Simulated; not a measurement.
Reactions of `C[N]1[AlH][CH]1[SiH3]`.

Computed with an electronic-structure code on PBE0-D4/def2-TZVP structures; ΔE is electronic, products minus reactants. CBS: MP2 limit from def2 TZ/QZ plus the TZ coupled-cluster correction, frozen cores. This one scheme is used for every species. Double bonds are as drawn, so ΔE can hold a change between cis and trans. Functionals use def2-TZVPP. Triplets are unrestricted, without spin–orbit coupling. For Ga, Ge, Se outer-core shells are correlated without core-valence functions, which leaves a few kJ/mol of doubt a bond. Scalar relativity is left out up to krypton. Each species was taken in one conformer, which may not be the lowest.

```tsv
reaction	CCSD(T)/CBS(def2) (kJ/mol)
`C[N]1[AlH][CH]1[SiH3]` + `CNCF` → `CN([SiH3])CF` + `C[N]1[CH2][AlH]1`	-34
`C[N]1[AlH][CH]1[SiH3]` + `N=C[SeH]` → `C/N=C/[SeH]` + `[SiH3][CH]1[NH][AlH]1`	-4
`C[N]1[AlH][CH]1[SiH3]` + `[OH][GeH2][OH]` → `[OH][GeH2][O][SiH3]` + `C[N]1[CH2][AlH]1`	?
`C[N]1[AlH][CH]1[SiH3]` + `N=[C](O)[GaH2]` → `O/[C]([GaH2])=N/[SiH3]` + `C[N]1[CH2][AlH]1`	-57
`C[N]1[AlH][CH]1[SiH3]` → `[CH2]` (triplet) + `[SiH3][CH]1[NH][AlH]1`	415
`C[N]1[AlH][CH]1[SiH3]` + H₂ → `C[N]1[CH2][AlH]1` + SiH₄	?
```

Fill in the missing values. (An estimate is asked.)

The calculation gave: `C[N]1[AlH][CH]1[SiH3]` + `[OH][GeH2][OH]` → `[OH][GeH2][O][SiH3]` + `C[N]1[CH2][AlH]1`: -98.5 kJ/mol; `C[N]1[AlH][CH]1[SiH3]` + H₂ → `C[N]1[CH2][AlH]1` + SiH₄: -14.0 kJ/mol.

Largest T1 diagnostic: 0.015, for `O/[C]([GaH2])=N/[SiH3]`.

Wall-clock times of runs on species here (2 to 13 atoms): PBE0-D4/def2-TZVPP single point (14 runs), 0.05 to 5 s each; PBE0-D4/def2-TZVP relaxation (14 runs), 0.15 to 47 s each; CCSD(T)/def2-TZVPP single point (14 runs), 0.1 s to 4.8 min each; PBE0-D4/def2-TZVP vibrational analysis (10 runs), 0.15 s to 4.5 min each. They ran on 2 to 4 threads of various AMD EPYC, Arm Neoverse and Intel Xeon processors (where recorded). Some hosts were shared with other jobs. The program was a development build.
